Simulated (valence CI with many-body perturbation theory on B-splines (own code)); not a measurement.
## Energy levels of Sg⁸²⁺

Computed by configuration interaction combined with many-body perturbation theory (CI+MBPT): six valence electrons over a frozen Dirac-Fock core [Ar], radial functions for each j: 7 s, 7 p, 8 d, 6 f, 4 g, 1 h, with the one-electron correlation potential Σ1, the two-electron term Σ2, the three-electron term Σ3, Breit, model QED; selected CI, second order for the rest, scaled by the run's own slope (own B-spline code, finite nucleus).

The last digits are not significant, and no measured levels were compared; by estimate large intervals hold to a few tenths of a per cent, small ones and those within an open d or f shell to about a per cent. Among the levels kept, up to 400 cm⁻¹ of a level comes from second order outside the variational space, and about a tenth of that is noise between levels of different J, which matters for small intervals. The list stops below the first excitations out of the core. Only levels of the ground parity were solved; by the run's estimate the other parity begins above the list, which can be wrong where configurations are misplaced.

Levels 1 to 13 of 13, with energies above the lowest level, (3d3/2^4 3d5/2^2) J=4. "Leading %" is the weight of the configuration and term that name the level; weights of strongly mixed levels are sums over their largest components and can fall short, and the name can then belong to a minority configuration. In the jj column 3d3/2^4 stands for four electrons in 3d with j = 3/2.

```csv
No.,Configuration,Term,J,E (× 10³ cm⁻¹),Leading %,Leading jj,g
1,3d⁶,³F,4,0.00,43,3d3/2^4 3d5/2^2 (100 %),1.187
2,3d⁶,³P,2,117.60,34,3d3/2^4 3d5/2^2 (100 %),1.197
3,3d⁶,³P,0,394.79,60,3d3/2^4 3d5/2^2 (99 %),
4,3d⁶,⁵D,4,2993.3,47,3d3/2^3 3d5/2^3 (100 %),1.170
5,3d⁶,⁵D,3,3002.7,51,3d3/2^3 3d5/2^3 (100 %),1.275
6,3d⁶,³H,6,3062.4,62,3d3/2^3 3d5/2^3 (100 %),1.077
7,3d⁶,⁵D,1,3074.9,38,3d3/2^3 3d5/2^3 (100 %),1.171
8,3d⁶,³G,5,3076.9,63,3d3/2^3 3d5/2^3 (100 %),1.112
9,3d⁶,³F,2,3193.8,46,3d3/2^3 3d5/2^3 (100 %),0.999
10,3d⁶,³D,3,3208.6,35,3d3/2^3 3d5/2^3 (100 %),1.057
11,3d⁶,³P,0,3315.4,50,3d3/2^3 3d5/2^3 (99 %),
12,3d⁶,¹G,4,3392.9,51,3d3/2^3 3d5/2^3 (100 %),1.037
13,3d⁶,³F,3,3421.0,60,3d3/2^3 3d5/2^3 (100 %),1.041
```

The ionisation energy to 3d⁵ ²D5/2 of the next ion comes out as 11507 eV (NIST: 11510 ± 170 eV (theoretical)). All 13 levels together are meant to be complete up to 3423.6 × 10³ cm⁻¹.

The run behind this took 2.8 min of wall time on one thread of Intel Xeon at 2.3 GHz. The host was shared, so the time is rough.
